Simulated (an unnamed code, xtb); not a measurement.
One start, two levels: B4Si2, start arrangement: pentagonal pyramid, atoms in the order Si-B-B-Si-B-B.

```xyz
6

Si    -0.1338     1.0522    -1.1771
B     -1.4995     0.5093    -0.0492
B     -0.8629    -0.8856     0.9907
Si     0.8963    -1.2048     0.5055
B      1.3470    -0.0072    -0.8343
B      0.2529     0.5360     0.5642
```
Charge 0, spin multiplicity 1.

With GFN2-xTB as run in xtb 6.7.1 the first stationary point (minimum) lies 73.3 kcal/mol below the start; the atoms rearrange to a network that is three-dimensional, 9 bonds (4 B with 3 neighbours, 2 Si with 3 neighbours), SMILES B12B3B1[Si]1=[Si]3B21; point group Cs.

Question: What does B3LYP (VWN5)-D3(BJ)/def2-TZVP, restricted (unnamed code) give from the same start?

Answer: A different structure: the first stationary point (minimum) lies 103.2 kcal/mol below the start; the atoms rearrange to a network that is three-dimensional, 10 bonds (1 B with 3 neighbours, 3 B with 4 neighbours, 1 Si with 2 neighbours, 1 Si with 3 neighbours); point group C1.
Bond lengths (Å): Si1–B2 1.984, Si1–B5 1.937, B2–B3 1.577, B2–B5 1.906, B2–B6 1.732, B3–Si4 1.998, B3–B6 1.547, Si4–B5 2.132, Si4–B6 2.150, B5–B6 1.566; angles (°): B2–Si1–B5 58.1, Si1–B2–B3 153.5, Si1–B2–B5 59.7, Si1–B2–B6 99.6, B3–B2–B5 94.5, B3–B2–B6 55.5, B5–B2–B6 50.7, B2–B3–Si4 89.8, B2–B3–B6 67.3, Si4–B3–B6 73.4, B3–Si4–B5 76.8, B3–Si4–B6 43.6, B5–Si4–B6 42.9, Si1–B5–B2 62.2 (the first ones only). The multiplicity was held at 1; other spin states were not compared, and one may lie lower.
B3LYP (VWN5)-D3(BJ): Another start of this set ends 15.7 kcal/mol lower at this level (planar, 9 bonds (2 B with 3 neighbours, 2 B with 4 neighbours, 2 Si with 2 neighbours); C2h). Bonds are judged by distance (1.2 times the sum of covalent radii, 1.32 for bridging hydrogen, 1.5 where pieces are held stiffly; atoms across a flat four-ring of two O, N, S or halogen bridges, and doubly bridged s-block atoms, are not joined).
